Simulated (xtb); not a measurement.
xtb input (GFN-FF):

```bash
xtb mol.xyz --gfnff --opt tight --chrg 1 --uhf 0
```
mol.xyz:
```
2

C     -0.00000000    -0.00000000    -0.69355328
F      0.00000000     0.00000000     0.46236885
```

Output:

```
           -------------------------------------------------
          |                Calculation Setup                |
           -------------------------------------------------

          ==================== Thresholds ====================
          CN  :   150.00000
          rep :   500.00000
          disp:  2500.00000
          HB1 :   250.00000
          HB2 :   450.00000

          Pauling EN used:
          Z : 6  EN :  2.55
          Z : 9  EN :  3.98
          electric field strengths (au): 0.000

           -------------------------------------------------
          |           Force Field Initialization            |
           -------------------------------------------------

          distances ...
          ----------------------------------------
          generating topology and atomic info file ...
          pair mat ...
          computing topology distances matrix with Floyd-Warshall algo ...
          making topology EEQ charges ...
          #fragments for EEQ constrain: 1
          ----------------------------------------
          generating topology and atomic info file ...
          pair mat ...
          computing topology distances matrix with Floyd-Warshall algo ...
          making topology EEQ charges ...
          #fragments for EEQ constrain: 1
          rings ...
          # BATM   0
          # H in HB   0
          doing iterative Hueckel for 1 subsystem(s) ...

  atom   neighbors  erfCN metchar sp-hybrid imet pi  qest     coordinates
    1  C       1    0.98   0.00         1    0    1   0.472   -0.000000   -0.000000   -1.310626
    2  F       1    0.98   0.00         0    0    1   0.528    0.000000    0.000000    0.873750

          #atoms :   2
          #bonds :   1
          #angl  :   0
          #tors  :   0
          #nmol  :   1
          #optfrag :   1
           -------------------------------------------------
          |                   G F N - F F                   |
          |          A general generic force-field          |
          |                  Version 1.0.3                  |
           -------------------------------------------------
          Number of HB bonds (bound hydrogen)     0
          Number of HB bonds (unbound hydrogen)   0
          Number of XB bonds                      0

 E+G (total)                   0 d,  0 h,  0 min,  0.000 sec
 distance/D3 list               ...        0 min,  0.000 sec (  1.078%)
 non bonded repulsion           ...        0 min,  0.000 sec ( 12.783%)
[...]

........................................................................
.............................. CYCLE    5 ..............................
........................................................................
     iter. time                 ...        0 min,  0.000 sec
 * total energy  :     1.3659031 Eh     change       -0.3860652E-07 Eh
   gradient norm :     0.0001776 Eh/α   predicted    -0.4986781E-07 (  29.17%)
   displ. norm   :     0.0001327 α      lambda       -0.1310580E-07
   maximum displ.:     0.0001327 α      in ANC's #1, #1, #1, ...

   *** GEOMETRY OPTIMIZATION CONVERGED AFTER 5 ITERATIONS ***

------------------------------------------------------------------------
 total energy gain   :        -0.0052029 Eh       -3.2649 kcal/mol
 total RMSD          :         0.0584478 a0        0.0309 Å
 total power (kW/mol):        -2.7320445 (step)********** (real)
------------------------------------------------------------------------

 ANCopt (total)                0 d,  0 h,  0 min,  0.001 sec
 optimizer setup                ...        0 min,  0.000 sec ( 11.849%)
 model hessian                  ...        0 min,  0.000 sec (  2.968%)
 ANC generation                 ...        0 min,  0.000 sec ( 10.058%)
 coordinate transformation      ...        0 min,  0.000 sec (  3.099%)
 single point calculation       ...        0 min,  0.000 sec ( 12.561%)
 optimization log               ...        0 min,  0.000 sec ( 17.599%)
 hessian update                 ...        0 min,  0.000 sec (  1.389%)
 rational function              ...        0 min,  0.000 sec ( 17.807%)

================
 final structure:
================
2
 xtb: 6.7.1
C           -0.00000000000000        0.00000000000000       -0.72448253173017
F            0.00000000000000        0.00000000000000        0.49329810173017
Note: The following floating-point exceptions are signalling: IEEE_DIVIDE_BY_ZERO IEEE_UNDERFLOW_FLAG IEEE_DENORMAL
normal termination of xtb

 Bond Distances (Angstroems)
 ---------------------------
C1-F2=1.2178         F2-C1=1.2178
 F  C  Rav=1.2178 sigma=0.0000  Rmin=1.2178  Rmax=1.2178     1

 selected bond angles (degree)
 --------------------

 selected dihedral angles (degree)
 ---------------------------------

           -------------------------------------------------
          |                Final Singlepoint                |
           -------------------------------------------------
         :::::::::::::::::::::::::::::::::::::::::::::::::::::
         ::                     SUMMARY                     ::
         :::::::::::::::::::::::::::::::::::::::::::::::::::::
         :: total energy               1.365903088298 Eh    ::
         :: gradient norm              0.000177604841 Eh/a0 ::
         ::.................................................::
         :: bond energy               -0.230332284837 Eh    ::
         :: angle energy               0.000000000000 Eh    ::
         :: torsion energy             0.000000000000 Eh    ::
         :: repulsion energy           0.013814761586 Eh    ::
         :: electrostat energy         1.582533964513 Eh    ::
         :: dispersion energy         -0.000113352964 Eh    ::
         :: HB energy                  0.000000000000 Eh    ::
         :: XB energy                  0.000000000000 Eh    ::
         :: bonded atm energy          0.000000000000 Eh    ::
         :: external energy            0.000000000000 Eh    ::
         :: add. restraining           0.000000000000 Eh    ::
         :: total charge               1.000000000000 e     ::
         :::::::::::::::::::::::::::::::::::::::::::::::::::::

           -------------------------------------------------
          |                Property Printout                |
           -------------------------------------------------

molecular dipole:
                 x           y           z       tot (Debye)
 q only:       -0.000       0.000      -0.440       1.118
           -------------------------------------------------
          |                Geometry Summary                 |
           -------------------------------------------------

      molecular mass/u    :       31.0091391
   center of mass at/Å    :       -0.0000000       0.0000000       0.0216165
  moments of inertia/u·Å² :        0.0000000E+00   0.1091278E+02   0.1091278E+02
rotational constants/cm⁻¹ :             Infinity   0.1544761E+01   0.1544761E+01

 * 1 selected distances

     #   Z          #   Z                                           value/Å
     0   0          0   0                                         0.0000000 (max)

 * 0 distinct bonds (by element types)

   Z      Z             #   av. dist./Å        max./Å        min./Å

optimized geometry written to: xtbopt.xyz

           -------------------------------------------------
          | TOTAL ENERGY                1.365903088298 Eh   |
          | GRADIENT NORM               0.000177604841 Eh/α |
           -------------------------------------------------
########################################################################
[WARNING] Runtime exception occurred
-1- gfnff_setup: Could not read topology file.
########################################################################

------------------------------------------------------------------------
------------------------------------------------------------------------
 total:
 SCF:
 ANC optimizer:
```
